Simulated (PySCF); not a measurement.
Electrostatic solvation of a mixed set.

Computed with PySCF at CAM-B3LYP/def2-SVPD, non-relativistic, each on one gas-phase PBE0-D3(BJ)/def2-SVP geometry that isn't relaxed in the solvent. The solvent is an IEF-PCM continuum (van der Waals radii × 1.2). Only the electrostatic response of the medium enters. Spin–orbit coupling is left out although an atom past zinc is present.

**Question.** Order them by E(solvent) − E(gas) in chloroform (ε = 4.711), most negative first (kJ/mol).
A. `[CH:1]#[C:2][GeH2:3][NH:4][C:5]([CH3:6])=[O:7]` with C2–Ge3–N4–C5 69°, Ge3–N4–C5–C6 -179°
B. `[Br:1][BH:2][CH:3]1[CH2:4][CH2:5][CH2:6]1` with Br1–B2–C3–C4 102°, B2–C3–C4–C5 -144°, C3–C4–C5–C6 17°, C4–C5–C6–C3 -18°, B2–C3–C6–C5 133°
C. 1,2,4-thiadiazole (`c1ncns1`)

**Answer.** A (-28.4), C (-15.9), B (-4.2).

| SMILES | charge | ΔE (kJ/mol) | polarisation term (kJ/mol) | HOMO shift (eV) | dipole gas (D) | dipole solvent (D) | atoms | lowest singlet, gas (eV) | lowest singlet, solvent (eV) |
| --- | --- | --- | --- | --- | --- | --- | --- | --- | --- |
| C#[C][GeH2][NH]C(C)=O | 0 | -28.4 | -33.2 | -0.15 | 3.35 | 4.32 | 14 | 5.70 | 5.86 |
| c1ncsn1 | 0 | -15.9 | -17.9 | +0.08 | 1.58 | 2.03 | 7 | 5.30 | 5.45 |
| BrBC1CCC1 | 0 | -4.2 | -4.7 | +0.01 | 1.67 | 2.05 | 14 | 5.01 | 5.07 |

The polarisation term is half the interaction of the solute with the induced surface charges. Singlets are vertical TDDFT energies (frozen core, non-equilibrium response), the lowest in each medium.

Time and hardware: 6 timed runs behind this (TDDFT CAM-B3LYP/def2-SVPD; inputs of 7 to 14 atoms) took 15 s to 9.3 min of wall time each (median 59 s), on one thread of various Arm Neoverse processors. The hosts were shared with other jobs, which can slow a run.
